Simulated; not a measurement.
Reactions of `[OH][Al]([F])[ZnH]`.

Program: an electronic-structure code. Geometries: PBE0-D4/def2-TZVP. ΔE: electronic, gas phase. CCSD(T)/CBS is the MP2 limit (def2-TZVPP, def2-QZVPP) plus CCSD(T) − MP2 in def2-TZVPP, frozen cores. This one scheme is used for every species. For Br, Se outer-core shells are correlated without core-valence functions, which leaves a few kJ/mol of doubt a bond. Scalar relativity is left out up to krypton. One conformer a species, not always the lowest. Close contacts that the SMILES don't draw, and that count in the energies: Se···Al 2.74 Å in `[OH][Al]([F])[CH2][SeH]`.

(1) Order these by ΔE at CCSD(T)/CBS, lowest first. (An estimate is asked.)
A. `[OH][Al]([F])[ZnH]` + H–F → `[OH][Al]([F])[F]` + `[ZnH2]`
B. `[OH][Al]([F])[ZnH]` + `CCO[SiH3]` → `C[CH2][ZnH]` + `[OH][Al]([F])[O][SiH3]`
C. `[OH][Al]([F])[ZnH]` + HBr → `[OH][Al]([F])[Br]` + `[ZnH2]`
D. `[OH][Al]([F])[ZnH]` + `FCCCS` → `[OH][Al]([F])[CH2]CF` + `S[CH2][ZnH]`
E. `[OH][Al]([F])[ZnH]` + `O[SiH2][SiH2][SeH]` → `[OH][Al]([F])[SeH]` + `O[SiH2][SiH2][ZnH]`
F. `[OH][Al]([F])[ZnH]` + H₂O → `[OH][Al]([OH])[F]` + `[ZnH2]`
G. `[OH][Al]([F])[ZnH]` + H₂Se → `[OH][Al]([F])[SeH]` + `[ZnH2]`
H. `[OH][Al]([F])[ZnH]` + `CNC[SeH]` → `[OH][Al]([F])[CH2][SeH]` + `C[NH][ZnH]`

Largest T1 diagnostic: 0.016, for `[ZnH2]`.

Answers

(1) B (-39.9 kcal/mol), A (-31.9 kcal/mol), C (-27.5 kcal/mol), F (-20.9 kcal/mol), G (-18.0 kcal/mol), H (-13.1 kcal/mol), E (-9.6 kcal/mol), D (+4.7 kcal/mol).

Wall-clock times of runs on species here (2 to 12 atoms): PBE0-D4/def2-TZVPP single point (21 runs), 0.15 to 7 s each on 2 to 4 threads; CCSD(T)/def2-TZVPP single point (15 runs), 0.25 s to 5 min each on 2 to 4 threads, plus one NVIDIA H100 GPU for 2 of the runs. They ran on various AMD EPYC, Arm Neoverse and Intel Xeon processors (where recorded). Some hosts and some GPUs were shared with other jobs. The program was a development build.
